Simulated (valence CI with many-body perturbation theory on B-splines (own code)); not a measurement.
# Forbidden lines of Pa⁴⁹⁺

Level of theory: relativistic CI+MBPT: six valence electrons over a frozen Dirac-Fock core [Kr], radial functions for each j: 7 s, 7 p, 8 d, 6 f, 4 g, 1 h, with the one-electron correlation potential Σ1, the two-electron term Σ2, the three-electron term Σ3, Breit, model QED; selected CI, second order for the rest, scaled by the run's own slope (own B-spline code, finite nucleus).

The last digits are not significant, and no measured levels were compared; by estimate large intervals hold to a few tenths of a per cent, small ones and those within an open d or f shell to about a per cent. Among the levels kept, up to 670 cm⁻¹ of a level comes from second order outside the variational space, and about a tenth of that is noise between levels of different J, which matters for small intervals. The list stops below the first excitations out of the core. Only levels of the ground parity were solved; by the run's estimate the other parity begins above the list, which can be wrong where configurations are misplaced.

Lines 51 to 100 of 107 in falling wavelength, among levels below 1458800 cm⁻¹, chosen from the decays that carry over 1 % of a level's rate. Wavelengths and rates use the calculated energies. Electric multipoles are in the length gauge with retardation, E1 and E2 with the static RPA response of the core. M1 uses the relativistic operator with retardation. S is in atomic units (e²a₀⁴ for E2 and M2, e²a₀⁶ for E3), for M1 in squared Bohr magnetons. Weak lines are less certain than strong ones. Lines between different terms over intervals too small for the method are left out, as are lines whose strength nearly cancels. The highest levels of a list are the least certain.

Levels are named by their leading jj configuration (3d3/2^4 stands for four electrons in 3d with j = 3/2), which in mixed levels can hold well under half, so a name can repeat and another be missing. Letters in brackets count levels of one name in rising energy.

```tsv
λ vac (Å)	Upper	Lower	Type	A (s⁻¹)	S (a.u.)
229.9	(4d3/2^2 4d5/2^4) J=2 [c]	(4d3/2^3 4d5/2^3) J=1 [b]	M1	3.87e+05	8.72e-01
228.5	(4d3/2^3 4d5/2^3) J=5	(4d3/2^4 4d5/2^2) J=4	M1	3.14e+05	1.53e+00
228.4	(4d3/2^2 4d5/2^4) J=4 [b]	(4d3/2^3 4d5/2^3) J=3 [b]	M1	2.13e+05	8.48e-01
227.0	(4d3/2^3 4d5/2^3) J=3 [b]	(4d3/2^4 4d5/2^2) J=2	M1	1.39e+05	4.21e-01
227.0	(4d3/2^3 4d5/2^3) J=6	(4d3/2^4 4d5/2^2) J=4	E2	1.27e+02	8.90e-04
226.7	(4d3/2 4d5/2^5) J=1	(4d3/2^2 4d5/2^4) J=0 [a]	M1	1.08e+06	1.40e+00
226.7	(4d3/2^2 4d5/2^4) J=2 [b]	(4d3/2^3 4d5/2^3) J=3 [b]	M1	4.05e+05	8.73e-01
226.2	(4d3/2^2 4d5/2^4) J=6	(4d3/2^3 4d5/2^3) J=6	M1	6.22e+05	3.47e+00
225.0	(4d3/2^2 4d5/2^4) J=4 [a]	(4d3/2^3 4d5/2^3) J=4 [a]	M1	2.07e+06	7.86e+00
224.7	(4d3/2^2 4d5/2^4) J=6	(4d3/2^3 4d5/2^3) J=5	M1	2.68e+05	1.46e+00
224.4	(4d3/2 4d5/2^5) J=3	(4d3/2^2 4d5/2^4) J=4 [b]	M1	3.97e+05	1.16e+00
224.2	(4d3/2^2 4d5/2^4) J=4 [c]	(4d3/2^3 4d5/2^3) J=3 [c]	M1	6.16e+05	2.32e+00
222.9	(4d3/2^2 4d5/2^4) J=2 [b]	(4d3/2^3 4d5/2^3) J=2 [a]	M1	7.08e+05	1.45e+00
221.8	(4d3/2^2 4d5/2^4) J=4 [c]	(4d3/2^3 4d5/2^3) J=4 [b]	M1	4.64e+05	1.69e+00
221.6	(4d3/2 4d5/2^5) J=2	(4d3/2^2 4d5/2^4) J=1	M1	9.33e+05	1.88e+00
221.0	(4d3/2 4d5/2^5) J=1	(4d3/2^2 4d5/2^4) J=2 [a]	M1	4.10e+06	4.93e+00
220.4	(4d3/2^2 4d5/2^4) J=3 [a]	(4d3/2^3 4d5/2^3) J=4 [a]	M1	8.51e+05	2.37e+00
218.3	(4d3/2^2 4d5/2^4) J=3 [a]	(4d3/2^3 4d5/2^3) J=3 [a]	M1	1.02e+06	2.74e+00
217.6	(4d3/2 4d5/2^5) J=4	(4d3/2^2 4d5/2^4) J=5	M1	1.09e+06	3.76e+00
215.7	(4d3/2 4d5/2^5) J=3	(4d3/2^2 4d5/2^4) J=3 [b]	M1	3.45e+05	8.99e-01
215.5	(4d3/2^2 4d5/2^4) J=5	(4d3/2^3 4d5/2^3) J=4 [a]	M1	8.74e+04	3.57e-01
212.0	(4d3/2^3 4d5/2^3) J=3 [b]	(4d3/2^4 4d5/2^2) J=4	M1	4.24e+05	1.05e+00
211.9	(4d3/2^3 4d5/2^3) J=0	(4d3/2^4 4d5/2^2) J=2	E2	6.19e+03	2.36e-03
211.9	(4d3/2^2 4d5/2^4) J=4 [b]	(4d3/2^3 4d5/2^3) J=5	M1	8.54e+05	2.71e+00
209.6	(4d3/2^2 4d5/2^4) J=1	(4d3/2^3 4d5/2^3) J=1 [a]	M1	7.63e+05	7.82e-01
208.7	(4d3/2 4d5/2^5) J=4	(4d3/2^2 4d5/2^4) J=4 [a]	M1	1.83e+06	5.53e+00
204.3	(4d3/2^2 4d5/2^4) J=3 [b]	(4d3/2^3 4d5/2^3) J=4 [a]	M1	1.39e+05	3.07e-01
204.1	(4d3/2^2 4d5/2^4) J=2 [c]	(4d3/2^3 4d5/2^3) J=3 [b]	M1	8.13e+04	1.28e-01
203.9	(4d3/2 4d5/2^5) J=2	(4d3/2^2 4d5/2^4) J=3 [a]	M1	1.22e+06	1.92e+00
202.1	(4d3/2^2 4d5/2^4) J=2 [b]	(4d3/2^3 4d5/2^3) J=1 [a]	M1	2.80e+04	4.28e-02
201.8	(4d3/2^3 4d5/2^3) J=1 [b]	(4d3/2^4 4d5/2^2) J=2	M1	5.13e+04	4.69e-02
201.0	(4d3/2^2 4d5/2^4) J=2 [c]	(4d3/2^3 4d5/2^3) J=2 [a]	M1	9.89e+04	1.49e-01
200.2	(4d3/2 4d5/2^5) J=3	(4d3/2^2 4d5/2^4) J=3 [a]	M1	1.19e+06	2.47e+00
199.4	(4d3/2^3 4d5/2^3) J=2 [b]	(4d3/2^4 4d5/2^2) J=2	M1	1.25e+05	1.83e-01
198.4	(4d3/2^3 4d5/2^3) J=3 [c]	(4d3/2^4 4d5/2^2) J=2	M1	1.96e+05	3.98e-01
196.6	(4d3/2 4d5/2^5) J=3	(4d3/2^2 4d5/2^4) J=4 [a]	M1	2.59e+05	5.11e-01
196.2	(4d3/2^2 4d5/2^4) J=4 [c]	(4d3/2^3 4d5/2^3) J=3 [b]	M1	1.90e+04	4.79e-02
195.4	(4d3/2^2 4d5/2^4) J=4 [b]	(4d3/2^3 4d5/2^3) J=3 [a]	M1	1.07e+05	2.67e-01
195.2	(4d3/2^2 4d5/2^4) J=2 [d]	(4d3/2^3 4d5/2^3) J=3 [c]	M1	3.32e+05	4.57e-01
194.2	(4d3/2^2 4d5/2^4) J=2 [d]	(4d3/2^3 4d5/2^3) J=2 [b]	M1	6.99e+04	9.49e-02
194.1	(4d3/2^2 4d5/2^4) J=2 [b]	(4d3/2^3 4d5/2^3) J=3 [a]	M1	2.00e+05	2.71e-01
191.9	(4d3/2^2 4d5/2^4) J=2 [d]	(4d3/2^3 4d5/2^3) J=1 [b]	M1	3.77e+05	4.94e-01
189.9	(4d3/2 4d5/2^5) J=2	(4d3/2^2 4d5/2^4) J=2 [a]	M1	4.47e+05	5.67e-01
188.5	(4d3/2^3 4d5/2^3) J=4 [b]	(4d3/2^4 4d5/2^2) J=4	M1	2.27e+04	5.08e-02
188.5	(4d3/2^3 4d5/2^3) J=4 [b]	(4d3/2^4 4d5/2^2) J=4	E2	1.49e+03	2.84e-03
187.7	(4d3/2^3 4d5/2^3) J=2 [b]	(4d3/2^4 4d5/2^2) J=4	E2	2.89e+03	3.00e-03
186.8	(4d3/2^3 4d5/2^3) J=3 [c]	(4d3/2^4 4d5/2^2) J=4	M1	1.70e+05	2.87e-01
186.7	(4d3/2 4d5/2^5) J=3	(4d3/2^2 4d5/2^4) J=2 [a]	M1	8.33e+04	1.41e-01
177.3	(4d3/2^2 4d5/2^4) J=2 [c]	(4d3/2^3 4d5/2^3) J=3 [a]	M1	1.82e+05	1.88e-01
173.6	(4d3/2^2 4d5/2^4) J=2 [d]	(4d3/2^3 4d5/2^3) J=3 [b]	M1	2.62e+05	2.54e-01
```

Timing: the calculation behind this took 21 min (wall time) on one thread of Intel Xeon at 2.3 GHz. The host was shared with other jobs.
